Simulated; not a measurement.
Fractional charge and spin in the 6p shell of americium: the spin-up occupation runs from 2 to 3 and the spin-down occupation from 2 to 3; the fullest corner is Am2+, [Hg] 5f(up 3.5, down 3.5) 6p(up 3, down 3). Calculated with a radial shooting solver on a logarithmic mesh with Libxc functionals: scalar-relativistic Kohn-Sham, PBE, spin-polarised, spherical densities, finite nucleus; Fermi nuclear charge, rms radius of each element as measured or else 0.836 A^(1/3) + 0.57 fm. Energy (eV) minus the two flat planes that join the four corners (they meet along the diagonal where the two added fractions sum to one electron); zero is where a piecewise linear energy would lie.

\begin{tabular}{lrrrrr}
down \ up & 2 & 2.25 & 2.5 & 2.75 & 3 \\ \hline
2 & 0.000 & -1.116 & -1.483 & -1.108 & 0.000 \\
2.25 & -1.116 & -1.433 & -1.012 & 0.141 & -1.052 \\
2.5 & -1.483 & -1.012 & 0.188 & -0.960 & -1.396 \\
2.75 & -1.108 & 0.141 & -0.960 & -1.351 & -1.042 \\
3 & 0.000 & -1.052 & -1.396 & -1.042 & 0.000 \\
\end{tabular}

Corners above the fullest one (they belong to Am3+ and the next ion): (up 3, down 2) 41.956 eV, (up 2, down 3) 41.956 eV, (up 2, down 2) 96.191 eV. With half an added electron in each spin the energy lies 0.188 eV from the planes, and with half an added electron in spin up alone -1.483 eV. The planes are only a guide here: the flat-plane condition holds for ground states with one frontier orbital, while this shell lies below other occupied shells, so the corners above the fullest one are inner-hole states and not the ground states of those ions.

Cost: 15 timed runs behind this needed 0.27 to 4.4 s of wall time each (median 0.29 s), on one thread (processor not recorded).
